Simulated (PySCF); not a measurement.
CH7FOSi3, SMILES O[Si]1(F)[SiH2]C[SiH2]1. Heavy atoms are numbered as in [OH:1][Si:2]1([F:3])[SiH2:4][CH2:5][SiH2:6]1. Hydrogens are named by the atom that carries them.

Geometry: ωB97X-D3(BJ)/def2-SVP. A frequency run showed that this geometry is not a minimum. The structure was generated by enumeration, and PubChem lists no compound with its InChIKey, so it may never have been made. One conformer was computed; it need not be the lowest.

The numbers are results of PBE/def2-TZVP in PySCF, not measurements.

ESP charges are fitted to the potential on shells at 1.4 to 2.0 van der Waals radii. Atomic charges (e), one atom of each kind:

| atom | ESP fit | IAO | meta-Löwdin | Löwdin | Mulliken |
|---|---|---|---|---|---|
| O1 (OH) | -0.66 | -0.76 | -0.72 | -0.10 | -0.49 |
| Si2 | 0.54 | 1.00 | 0.92 | -0.11 | 0.58 |
| F3 | -0.29 | -0.52 | -0.48 | 0.00 | -0.29 |
| Si4 (SiH2) | 0.11 | 0.36 | 0.27 | 0.16 | 0.02 |
| C5 (CH2) | -0.40 | -0.80 | -0.65 | -0.49 | -0.38 |
| H on O1 | 0.45 | 0.37 | 0.36 | 0.18 | 0.32 |
| H on Si4 | -0.05 | -0.09 | -0.06 | -0.03 | -0.01 |
| H on C5 | 0.15 | 0.17 | 0.14 | 0.14 | 0.14 |

Computed Mayer and Wiberg (Löwdin basis) orders of the bonds:
```
bond     Mayer  Wiberg
-------  -----  ------
O1–Si2    1.24    1.72
Si2–F3    1.08    1.67
Si2–Si4   0.89    1.02
Si4–C5    0.97    1.16
Si2–Si6   0.89    1.02
C5–Si6    0.97    1.16
```
